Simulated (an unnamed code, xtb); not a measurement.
Isomers of C5H7ClSi in order of energy

11 gas-phase structures of C5H7ClSi, from a drawn sample of its isomers (lower ones may exist). Each was relaxed with GFN2-xTB:

A. `CC1=CC=C[Si@@H]1Cl`, a singlet
B. `CC1=C[SiH2]C(Cl)=C1`, a singlet
C. `CC1=C(Cl)C=C[SiH2]1`, a singlet
D. `CC1=CC=C(Cl)[SiH2]1`, a singlet
E. `C[Si@@H]1C=CC=C1Cl`, a singlet
F. `C[Si]1(Cl)C=CC=C1`, a singlet
G. `C[Si@@H]1C=CC(Cl)=C1`, a singlet
H. `CC1=C(Cl)[SiH2]C=C1`, a singlet
I. `CC1=C[SiH2]C=C1Cl`, a singlet
J. `CC1=C[Si@@H](Cl)C=C1`, a singlet
K. `CC1=CC(Cl)=C[SiH2]1`, a singlet

Q: Make a reasoned guess at their ranking by r2SCAN-D4/def2-SVP single-point energy.

A: Calculated order at r2SCAN-D4/def2-SVP: F (0.0), J (6.4), A (7.9), G (33.7), E (35.9), I (38.4), C (39.9), K (40.3), H (40.9), B (41.5), D (43.5) kcal/mol. Less than 1 kcal/mol parts C and K; K and H; H and B, so the order within those pairs means little.

Energies above the lowest of each column, in kcal/mol; the last columns are at PBE-D3(BJ)/def2-SVP geometries and were run for some of them only (a dash: not run or not comparable):

```
structure  GFN2-xTB  HF/STO-3G  r2SCAN-D4/def2-SVP  PBE-D3(BJ)/def2-SVP  CCSD(T)/def2-SVP + ΔMP2/def2-TZVPP
        F      11.2        0.0                 0.0                  0.0                                 0.0
        J       0.0        7.8                 6.4                  6.0                                 7.4
        A       0.9        8.9                 7.9                  6.6                                 9.3
        G      30.7       35.1                33.7                    –                                   –
        E      32.2       36.2                35.9                    –                                   –
        I      20.4       41.9                38.4                    –                                   –
        C      21.7       42.3                39.9                    –                                   –
        K      21.3       42.6                40.3                    –                                   –
        H      22.5       42.4                40.9                    –                                   –
        B      22.1       42.9                41.5                    –                                   –
        D      23.3       43.5                43.5                    –                                   –
```

CCSD(T)/def2-SVP + ΔMP2/def2-TZVPP puts F lowest of those it was run on; GFN2-xTB picks J. Frequencies (GFN2-xTB) were run for A, F, J alone. ΔMP2 is the change of the MP2 energy from the smaller to the larger basis.

Over these structures GFN2-xTB departs from r2SCAN-D4/def2-SVP by 8.5 kcal/mol on average once a common shift is removed. The r2SCAN-D4/def2-SVP energy: about 3.3 s on a shared host (unnamed code).

Hardware used for the timed runs behind this: 2 threads of Intel Xeon Platinum 8259CL (Skylake/Cascade Lake). The machines were shared with other jobs. The unnamed code was a development build.
